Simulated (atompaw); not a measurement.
## Cutoff test, K (Z = 19), PAW (atompaw)

atompaw 4.2.0.5 input, output lines left out:

```
K 19
LDA-PW scalarrelativistic loggrid 1500 logderivrange -2 5 176
4 4 0 0 0 0
4 0 1
4 1 0
0 0 0
c
c
c
v
c
c
v
2
3.00 2.95 2.55 2.70
y
2.2
n
y
1.25
n
y
0.2
y
0.95
n
modrrkj vanderbiltortho gaussian
3 -0.5 ultrasoft
3.00
3.00
3.00
3.00
3.00
3.00
```

The pseudo-atom Hamiltonian at the reference potential is diagonalised in spherical Bessel functions j_l(qr) that vanish at 20 bohr, with q² up to the cutoff. All-electron valence levels (Ry): 4s -0.1784, 4p -0.0616.

**Question.** How do the lowest levels (Ry) of each channel move with the cutoff, and are there ghosts?

**Answer.**

```json
{"cutoff (Ry)": "8", "s #1": "-0.1784", "p #1": "-0.6931", "p #2": "-0.0613", "d #1": "0.0106", "d #2": "0.0807", "f #1": "0.0872", "f #2": "0.2026", "Σ f·Δε (mRy)": "0.0"}
{"cutoff (Ry)": "10", "s #1": "-0.1784", "p #1": "-1.3714", "p #2": "-0.0613", "d #1": "0.0106", "d #2": "0.0806", "f #1": "0.0872", "f #2": "0.2026", "Σ f·Δε (mRy)": "0.0"}
{"cutoff (Ry)": "400", "s #1": "-0.1784", "p #1": "-1.7139", "p #2": "-0.0614", "d #1": "0.0105", "d #2": "0.0805", "f #1": "0.0872", "f #2": "0.2026", "Σ f·Δε (mRy)": "0.0"}
```

Result: ghost state, extra bound levels that the all-electron valence spectrum of the same l lacks: p at -23.3 eV (a true bound ghost makes a file unfit for plane-wave use); 10 mRy is reached at 6 Ry and 1 mRy at 6 Ry.

Timing: the atompaw run behind this took 4.3 s of wall time on one thread (processor not recorded).
